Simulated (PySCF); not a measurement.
Species: C₅H₉NSSi₂.
Bonds: S1–Si2, Si2–Si3, Si3–C4, C4–C5 (aromatic), C5–C6 (aromatic), C6–C7 (aromatic), C7–C8 (aromatic), C8–N9 (aromatic), C4–N9 (aromatic). Hydrogens: H10 on S1; H11, H12 on Si2; H13, H14 on Si3; H15 on C5; H16 on C6; H17 on C7; H18 on C8.

NICS = −σ at a ghost point: NICS(0) at the centroid of the ring atoms, NICS(1) 1 Å to either side along the normal of their mean plane, zz for the tensor component along that normal. Level: GIAO PBE0/pcSseg-1 (PySCF, non-relativistic, gas phase) on the GFN2-xTB geometry, one conformer.

Ring bond lengths (Å), with Mayer bond orders in brackets: C4–C5 1.391 (1.38), C5–C6 1.384 (1.44), C6–C7 1.386 (1.42), C7–C8 1.386 (1.41), C8–N9 1.321 (1.45), N9–C4 1.334 (1.36).

**Question.** Give the NICS values of each ring in ppm.

**Answer.** 
```
             ring                                               type  NICS(0)  NICS(1), two faces  NICS(1)zz, two faces  rms pucker (Å)  centre to ring atoms, mean (Å)
C4–C5–C6–C7–C8–N9  6-membered ring with N; formal bonds all aromatic     -6.8       -11.0 / -11.1         -27.8 / -27.6            0.00                            1.37
```

**Question.** What can be read from them?

**Answer.** 
- C4–C5–C6–C7–C8–N9: mean NICS(1)zz -27.7 ppm, shielded. For a flat ring without four-coordinate atoms the NICS criterion counts such a value as aromatic.

**Question.** What does the geometric index give? HOMA = 1 − mean of α(R − Ropt)² over the ring bonds, with Krygowski's 1993 parameters (CC: Ropt 1.388 Å, α 257.7 Å⁻²; CN: Ropt 1.334 Å, α 93.52 Å⁻²).

**Answer.** 
- C4–C5–C6–C7–C8–N9: HOMA 1.00; the largest term is that of C8–N9, α(R − Ropt)² = 0.02. The geometric and the magnetic index point the same way.

**Question.** List the ring angles and the Hirshfeld charges of the ring atoms.

**Answer.** 
- C4–C5–C6–C7–C8–N9: C4 121.0° (-0.024 e), C5 119.6° (-0.047 e), C6 118.7° (-0.023 e), C7 118.0° (-0.043 e), C8 123.2° (+0.026 e), N9 119.6° (-0.112 e); sum 720.0° against 720° for a flat convex ring.

**Question.** How shielded are the nuclei of the rings and their hydrogens (means over atoms taken as equivalent)?

**Answer.** 
```json
{"atoms": "C4", "environment": "substituted aromatic carbon", "σ isotropic (ppm)": "17.3"}
{"atoms": "C5", "environment": "aromatic CH carbon", "σ isotropic (ppm)": "48.0"}
{"atoms": "C6", "environment": "aromatic CH carbon", "σ isotropic (ppm)": "45.8"}
{"atoms": "C7", "environment": "aromatic CH carbon", "σ isotropic (ppm)": "58.0"}
{"atoms": "C8", "environment": "aromatic CH next to a ring nitrogen", "σ isotropic (ppm)": "32.8"}
{"atoms": "N9", "environment": "pyridine-type nitrogen", "σ isotropic (ppm)": "-99.0"}
{"atoms": "H15", "environment": "aromatic hydrogen", "σ isotropic (ppm)": "23.87"}
{"atoms": "H16", "environment": "aromatic hydrogen", "σ isotropic (ppm)": "23.81"}
{"atoms": "H17", "environment": "aromatic hydrogen", "σ isotropic (ppm)": "24.24"}
{"atoms": "H18", "environment": "aromatic hydrogen", "σ isotropic (ppm)": "22.78"}
```

Conformer computed: `[SH:1][SiH2:2][SiH2:3][c:4]1[cH:5][cH:6][cH:7][cH:8][n:9]1`: S1–Si2–Si3–C4 42°, Si2–Si3–C4–C5 142°, H–S1–Si2–Si3 -22°.

The PBE0/pcSseg-1 NMR shielding run behind this (18 atoms in its input) needed 1.7 min of wall time on one thread of Arm Neoverse N1, with a peak memory of 1 GiB. The machine was shared with other jobs, which can slow a run.
